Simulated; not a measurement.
Reactions of `[Cl][AlH][GeH3]`.

Program: an electronic-structure code. Geometries: PBE0-D4/def2-TZVP. ΔE: electronic, gas phase. CCSD(T)/CBS adds triple-zeta CCSD(T) − MP2 to the extrapolated MP2 energy (def2 sets, frozen cores). This one scheme is used for every species. def2 core potentials past Kr. For Ge, I, In outer-core shells are correlated without core-valence functions, which leaves a few kJ/mol of doubt a bond. Scalar relativity is left out up to krypton. One conformer a species, not always the lowest.

Order these by ΔE at CCSD(T)/CBS, lowest first. (An estimate is asked.)
A. `[Cl][AlH][GeH3]` + H₂ → `[AlH2][GeH3]` + HCl
B. `[Cl][AlH][GeH3]` → `[AlH2][Cl]` + `[GeH2]`
C. `[Cl][AlH][GeH3]` + silanol → `[SiH3][O][GeH3]` + `[AlH2][Cl]`
D. `[Cl][AlH][GeH3]` + `F[CH2][InH][I]` → `F[CH2][AlH][GeH3]` + `[Cl][InH][I]`
E. `[Cl][AlH][GeH3]` + `C=C[SiH2]N` → `C=[CH][AlH][Cl]` + `N[SiH2][GeH3]`
F. `[Cl][AlH][GeH3]` + `CB1O[SiH]1N` → `CB1O[SiH]1[GeH3]` + `[NH2][AlH][Cl]`
G. `[Cl][AlH][GeH3]` + `C=C(F)B[SiH3]` → `[SiH3][AlH][GeH3]` + `C=C(F)BCl`

F (-23.4 kJ/mol), C (-4.1 kJ/mol), E (+9.8 kJ/mol), D (+40.1 kJ/mol), G (+53.0 kJ/mol), A (+154.1 kJ/mol), B (+200.7 kJ/mol).

Largest T1 diagnostic: 0.014, for `CB1O[SiH]1[GeH3]`.

Wall times of runs on species here (2 to 12 atoms): PBE0-D4/def2-TZVP relaxation (20 runs), 0.15 s to 1.7 min each; PBE0-D4/def2-TZVP vibrational analysis (17 runs), 0.15 s to 7.1 min each. They ran on 2 to 4 threads of various AMD EPYC, Arm Neoverse and Intel Xeon processors (where recorded). Some hosts were shared with other jobs. The program was a development build.
